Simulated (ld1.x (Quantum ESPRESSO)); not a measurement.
## Plane-wave convergence, TM potential for strontium (Sr)

Sr, norm-conserving Troullier–Martins (Kleinman–Bylander form), made with ld1.x (Quantum ESPRESSO) 7.5 (PBE, scalar-relativistic). Core [Ar] 3d10, reference 4s2 4p6 4d0 5s2 5p0. Waves: 4s (bound): rc 1.65 bohr; 4p (bound): rc 1.70 bohr; 4d (bound, empty): rc 2.65 bohr. Local part: all-electron potential smoothed inside 2.35 bohr (lloc = -1). Core correction: Bessel-smoothed model core, default radius (core density twice the valence density).

Occupied shells without a wave of their own: 5s. They enter only through the test configuration that unscreens the potential, and ld1.x also counts them in the model core charge.

The pseudo-atom Hamiltonian at the reference potential is diagonalised in spherical Bessel functions j_l(qr) that vanish at 20 bohr, with q² up to the cutoff. All-electron valence levels (Ry): 4s -3.0061, 5s -0.2592, 4p -1.6774, 5p -0.0944, 4d -0.0942.

Question: How do the lowest levels (Ry) of each channel move with the cutoff, and are there ghosts?

Answer:

| cutoff (Ry) | s #1 | s #2 | s #3 | p #1 | p #2 | d #1 | f #1 | Σ f·Δε (mRy) |
| --- | --- | --- | --- | --- | --- | --- | --- | --- |
| 8 | -6.8146 | -2.2947 | -0.1567 | -1.5701 | -0.0860 | -0.0518 | 0.0906 | 2227.0 |
| 12 | -14.2965 | -2.8003 | -0.2038 | -1.6571 | -0.0936 | -0.0798 | 0.0906 | 599.6 |
| 15 | -18.0320 | -2.8959 | -0.2178 | -1.6631 | -0.0946 | -0.0876 | 0.0906 | 344.3 |
| 21 | -23.3064 | -2.9864 | -0.2335 | -1.6650 | -0.0947 | -0.0938 | 0.0906 | 120.6 |
| 30 | -23.9198 | -2.9959 | -0.2353 | -1.6743 | -0.0949 | -0.0941 | 0.0906 | 42.0 |
| 40 | -24.4484 | -2.9993 | -0.2358 | -1.6768 | -0.0950 | -0.0942 | 0.0906 | 18.8 |
| 45 | -24.7793 | -3.0017 | -0.2362 | -1.6769 | -0.0950 | -0.0942 | 0.0906 | 12.9 |
| 55 | -25.3019 | -3.0052 | -0.2367 | -1.6770 | -0.0950 | -0.0942 | 0.0906 | 4.1 |
| 70 | -25.3714 | -3.0057 | -0.2368 | -1.6773 | -0.0950 | -0.0942 | 0.0906 | 1.3 |
| 80 | -25.3837 | -3.0058 | -0.2368 | -1.6774 | -0.0950 | -0.0942 | 0.0906 | 0.8 |
| 100 | -25.4344 | -3.0061 | -0.2368 | -1.6774 | -0.0950 | -0.0942 | 0.0906 | 0.2 |
| 400 | -25.4430 | -3.0061 | -0.2369 | -1.6774 | -0.0950 | -0.0942 | 0.0906 | 0.0 |

Result: ghost state, extra bound levels that the all-electron valence spectrum of the same l lacks: s at -346.2 eV (a true bound ghost makes a file unfit for plane-wave use); 10 mRy is reached at 50 Ry and 1 mRy at 80 Ry.

Note: ghost state, extra bound levels that the all-electron valence spectrum of the same l lacks: s at -346.2 eV. A true bound ghost makes a file unfit for plane-wave use. The potential misses its own reference levels by up to 0.3 eV. ld1.x takes every shell without a wave as core, so the model core holds the 5s electrons as well and exchange and correlation see them twice. This cancels in the reference configuration, but the file is broken for other ones, and its errors say nothing about a proper core correction. 1 of 7 tests not solved or not reliable.

The calculation behind this needed 1.8 s of wall time on one thread (processor not recorded).
